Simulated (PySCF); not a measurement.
# Nuclear quadrupole coupling in Cu(hfac)(CNtBu)

Cu(hfac)(CNtBu), C₁₀H₁₀CuF₆NO₂ (singlet state).
Geometry (PBE0-D3(BJ)/def2-SVP, Å), atoms numbered from 1 in this order:
```
atom  x, y, z in Å
Cu1    0.5378    0.5951   -0.0257
O2     2.4292    1.0661   -0.4082
C3     2.8604    2.2353   -0.4868
C4     4.3665    2.3702   -0.7807
F5     4.9332    1.1910   -0.9755
F6     4.9878    2.9686    0.2395
F7     4.5721    3.1167   -1.8692
C8     2.1557    3.4368   -0.3333
C9     0.7828    3.4715   -0.0496
C10    0.1563    4.8714    0.0963
F11   -1.1491    4.7982    0.2967
F12    0.3698    5.6023   -1.0013
F13    0.7022    5.5244    1.1254
O14   -0.0008    2.5138    0.1055
H15    2.6931    4.3788   -0.4426
C16   -0.4470   -0.9343    0.1289
N17   -1.1088   -1.8921    0.2104
C18   -1.9312   -3.0620    0.2922
C19   -1.1528   -4.1334    1.0577
C20   -3.2177   -2.6848    1.0300
C21   -2.2335   -3.5192   -1.1365
H22   -0.9131   -3.7901    2.0743
H23   -1.7607   -5.0464    1.1316
H24   -0.2141   -4.3783    0.5405
H25   -3.8694   -3.5669    1.1070
H26   -3.7598   -1.8950    0.4904
H27   -2.9952   -2.3251    2.0447
H28   -1.3055   -3.7620   -1.6736
H29   -2.7651   -2.7342   -1.6933
H30   -2.8668   -4.4174   -1.1078
```

Field gradients from the PBE0/pcSseg-1 (pcSseg-2 on Cu) density (PySCF, non-relativistic), principal values in atomic units, ordered |Vxx| ≤ |Vyy| ≤ |Vzz|:

| atom | Vxx | Vyy | Vzz |
| --- | --- | --- | --- |
| Cu1 | -0.4008 | -0.8516 | 1.2524 |
| O2 | 0.4611 | 1.0255 | -1.4866 |
| O14 | 0.4871 | 1.0084 | -1.4955 |
| N17 | 0.0098 | 0.0878 | -0.0977 |

Problem. Find the asymmetry η = (Vxx − Vyy)/Vzz and the couplings χ = eQV/h (234.96 MHz × Q in barn × V in au), with Q(63Cu) = −0.22 b, Q(17O) = −0.0256 b, Q(14N) = 0.02044 b.

Solution. 
```
atom                 environment  nucleus     η  χzz (MHz)  χxx (MHz)  χyy (MHz)
 Cu1  copper bonded to C and 2 O     63Cu  0.36     -64.74      20.72      44.02
  O2   oxygen bonded to C and Cu      17O  0.38       8.94      -2.77      -6.17
 O14   oxygen bonded to C and Cu      17O  0.35       9.00      -2.93      -6.07
 N17      nitrogen bonded to 2 C      14N  0.80     -0.469      0.047      0.422
```

The tensor is traceless: Vxx + Vyy + Vzz = 0.

Problem. What is Vzz at O2 in SI units (1 au = 9.71736 × 10²¹ V/m²)?

Solution. -1.4866 au = -14.446 × 10²¹ V/m².

Problem. What couplings would deuterons (Q(2H) = 0.00286 b) have in place of the hydrogens, at this geometry?

Solution. 
| atom | bonded to | bond length (Å) | Vzz (au) | η | χzz (kHz) |
| --- | --- | --- | --- | --- | --- |
| H15 | C8 | 1.090 | 0.3053 | 0.17 | 205 |
| H22 | C19 | 1.099 | 0.2901 | 0.03 | 195 |
| H23 | C19 | 1.099 | 0.2914 | 0.04 | 196 |
| H24 | C19 | 1.099 | 0.2900 | 0.03 | 195 |
| H25 | C20 | 1.099 | 0.2913 | 0.04 | 196 |
| H26 | C20 | 1.099 | 0.2899 | 0.03 | 195 |
| H27 | C20 | 1.099 | 0.2902 | 0.03 | 195 |
| H28 | C21 | 1.099 | 0.2900 | 0.03 | 195 |
| H29 | C21 | 1.099 | 0.2899 | 0.03 | 195 |
| H30 | C21 | 1.099 | 0.2915 | 0.04 | 196 |

Isolated species at its PBE0-D3(BJ)/def2-SVP geometry, gas phase. With so small a basis the couplings can be 20 % off. Field gradients at transition-metal nuclei can change strongly with the functional.

The PBE0/pcSseg-1 Cu:pcSseg-2 NMR shielding run behind this (30 atoms in its input) took 3 min (wall time) on 2 threads of Intel Xeon 6975P-C, with a peak memory of 4.1 GiB. The host was shared, so the time is rough.
